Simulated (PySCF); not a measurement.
Structure problem from calculated spectra and properties.

Elements present: As, B, C and H. Monoisotopic mass: 103.9779 u.

- UV, first state: lowest singlet excitation: 4.66 eV (266 nm, f = 0.048) [TDDFT CAM-B3LYP/def2-SVPD]
- UV, strongest line: among the 10 lowest singlet transitions: S6 at 7.46 eV (166 nm, f = 0.243) [TDDFT CAM-B3LYP/def2-SVPD]
- 13C NMR: chemical shifts (computed TMS as zero) by class: 19.5 (1 C) ppm [GIAO B3LYP/pcSseg-2]
- Couplings: largest of the computed one-bond spin–spin couplings (means over like bonds): 11B–1H +141.7, 13C–1H +126.2 (×3), 13C–11B +52.2 Hz [B3LYP/pcJ-1 (pcSseg-1 on As)]
- 1H NMR: chemical shifts (computed TMS as zero) by class: 9.17 (1 H), 3.18 (2 H), 1.54 (3 H) ppm [GIAO B3LYP/pcSseg-2]
- Rotational structure: rotational constants A, B, C: 30.224, 3.273, 3.076 GHz [PBE0-D3(BJ)/def2-SVP]
- Polarisability: 62.1 au [CAM-B3LYP/def2-SVPD]

The electronic properties come from PySCF, for the isolated species, density fitting. Levels stand in brackets. Isolated species at its PBE0-D3(BJ)/def2-SVP geometry (one conformer only). The calculation is non-relativistic and has no spin–orbit coupling, an omission that weighs most on arsenic. NMR values are class means; diastereotopic atoms form classes of their own.

Question: Which formula fits the mass and the elements?

Answer: CH6AsB (calculated 103.9779). No other formula that holds each of these elements comes within 0.0003 u with a fitting electron parity and a possible valence count.

Question: Propose a structure and show how it fits.

Answer: Numbering: `[CH3:1][BH:2][AsH2:3]`. The one carbon: sp3 carbon bound to boron [C1] (19.5 ppm). Hydrogen classes from least to most shielded: 1 H on a three-coordinate boron, B2 (9.17 ppm), 2 H on an arsenic bonded to B and 2 H, As3 (3.18 ppm), 3 H on an sp3 carbon bound to boron, C1 (1.54 ppm, a mean of values up to 0.9 ppm apart in this geometry). The couplings run between: +141.7 Hz, three-coordinate boron [B2] and its hydrogen; +126.2 Hz, sp3 carbon bound to boron [C1] and its hydrogen (with 2 like pairs); +52.2 Hz, sp3 carbon bound to boron [C1] and three-coordinate boron [B2]. By its constants the optimised geometry is an asymmetric top. Structure: `CB[AsH2]`. Computed isomers that give other values at the same levels: `BC[AsH2]` (rotational constant A: 19.519 GHz; this holds for the one conformer computed); `B[AsH]C` (rotational constant A: 13.293 GHz; this holds for the one conformer computed). The assignments are read from this structure; whether some other isomer fits the data as well wasn't checked. NMR values of atoms bound to As lack the spin–orbit term that these neighbours bring.

Conformer computed: `[CH3:1][BH:2][AsH2:3]`: H–As3–B2–C1 -40°, H–As3–B2–C1 -138°.

Timing: 6 timed runs behind this (inputs of 9 atoms) took 12 to 26 s of wall time each (median 15 s), on one thread (processor not recorded). Of these: PBE0-D3(BJ)/def2-SVP geometry optimisation (3 runs), 12 to 26 s each; B3LYP/pcSseg-2 NMR shielding, 14 s; TDDFT CAM-B3LYP/def2-SVPD, 22 s. This isn't a like-for-like benchmark.
